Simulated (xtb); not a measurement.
C$_{6}$H$_{13}$N$_{2}$, charge -1, singlet, at a GFN2-xTB geometry (a state made from the parent by changing its charge). Base run: GFN2-xTB run with xtb.

Geometry (Å):
```xyz
21

C      2.7622    -0.4027     0.3277
C      1.4694     0.4015    -0.0078
N      1.3332     1.5830    -0.2013
N      0.3759    -0.6852    -0.0824
C     -0.9970    -0.2379    -0.0538
C     -1.2148     0.6723    -1.2635
C     -1.3203     0.5627     1.2261
C     -1.9316    -1.4626    -0.1320
H      2.7311    -0.7821     1.3542
H      3.6271     0.2531     0.2281
H      2.8737    -1.2496    -0.3521
H      0.5373    -1.3539     0.6685
H     -2.2079     1.1215    -1.2515
H     -0.4292     1.4337    -1.1885
H     -1.0800     0.1110    -2.1859
H     -2.3433     0.9403     1.2157
H     -0.6207     1.3953     1.2622
H     -1.1825    -0.0574     2.1137
H     -1.6889    -2.0559    -1.0118
H     -2.9732    -1.1464    -0.1959
H     -1.8145    -2.0941     0.7499
```
Charge -1, spin multiplicity 1.
All else is at xtb's defaults.
Base energy -25.44298 Eh.

Variants of this job, named by their change:

| change | ΔE vs base (mEh) | HOMO-LUMO gap (eV) | G_solv (kcal/mol) | SCF cycles |
|---|---|---|---|---|
| base | 0.000 | 3.52 | - | 10 |
| alpb = hexane | -61.061 | 3.53 | -39.41 | 11 |
| acc = 0.0001 | 0.000 | 3.52 | - | 17 |
| etemp = 1000 | 0.000 | 3.52 | - | 10 |
| acc = 1000 | 0.005 | 3.51 | - | 6 |
| etemp = 3000 | -0.042 | 3.52 | - | 10 |
| alpb = ch2cl2 | -87.259 | 3.51 | -56.12 | 11 |

ALPB and GBSA are two models with their own fitted parameters for each solvent, which aren't always the measured dielectric constant.
